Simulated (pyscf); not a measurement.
## Rearrangement: `[SiH2]1[AsH][AsH]1` → `[SiH2]=[As][AsH2]`

Gas phase, singlet surface, charge 0. Bonds broken: As1–H3, As2–Si5. Bonds formed: As2–H3. Optimised with ωB97X-D3(BJ)/def2-SVP in PySCF. MP2 and CC: frozen core, UHF for open shells. ΔMP2 is the change of the MP2 total energy from the triple- to the quadruple-zeta basis.

Transition state (Å):

```xyz
7

As    -0.0115    -1.1340     0.4589
As     0.7620     0.2557    -1.4300
H     -0.7552     0.0976    -0.4146
H     -0.4112    -0.0743    -2.3602
Si     0.3449     0.7397     1.5873
H     -0.0818     2.0700     1.0922
H      1.1595     0.7991     2.8362
```

One imaginary mode, 791i cm⁻¹; descent along it reached the two sides named, in the forms told below.

| bond | change | reactant side (Å) | saddle | product side |
|---|---|---|---|---|
| As1–H3 | breaks | 1.519 | 1.683 | 2.9 |
| As2–Si5 | breaks | 2.325 | 3.1 | 3.3 |
| As2–H3 | forms | 3.0 | 1.833 | 1.521 |

Electronic energies relative to the reactant's lowest minimum found (kcal/mol):

```tsv
level	barrier	reaction energy	reverse barrier
ωB97X-D3(BJ)/def2-TZVP	68.7	+23.1	45.6
PBE/def2-TZVP	55.3	+20.0	35.3
r²SCAN/def2-TZVP	60.4	+21.2	39.2
B3LYP-D3(BJ)/def2-TZVP	59.0	+17.7	41.3
PBE0-D3(BJ)/def2-TZVP	61.2	+21.7	39.5
M06-2X/def2-TZVP	61.2	+21.1	40.1
ωB97M-D3(BJ)/def2-TZVP	63.0	+20.2	42.7
HF/def2-TZVP	74.6	+18.6	56.0
MP2/def2-QZVPP	61.0	+21.2	39.9
CCSD/def2-TZVPP	64.9	+19.5	45.4
CCSD(T)/def2-TZVPP	61.3	+19.2	42.1
CCSD(T)/def2-TZVPP + ΔMP2(QZVPP)	60.5	+19.6	40.9
```

With CCSD(T)/def2-TZVPP + ΔMP2(QZVPP) energies and thermal terms (ideal gas, 1 atm, RRHO with modes under 100 cm⁻¹ raised to 100, one conformer, R ln 2 for rigid chiral ones), in kcal/mol:

```tsv
T (K)	ΔH‡	ΔG‡	ΔH	ΔG
298	58.3	57.4	+19.5	+18.1
600	58.0	56.6	+19.6	+16.7
900	57.7	56.0	+19.6	+15.2
1200	57.3	55.4	+19.6	+13.8
```

On the reactant side the descent ends in the cis isomer of the ring (both As–H bonds on the same face), 1.9 kcal/mol over the trans isomer, which is the lowest minimum found and the zero of the energies above, and 66.8 kcal/mol under the saddle at ωB97X-D3(BJ). One saddle was located; it need not be the lowest between these sides. The CCSD(T) − MP2 part came from the unnamed code, without density fitting, on the same reference. The frozen core leaves the outer d or s,p core shells of the metals and heavy elements correlated in the MP2 and CC values, and def2-TZVPP describes them poorly, which can shift differences by a few kcal/mol. Elements up to Kr have no core potential and no relativistic terms here.
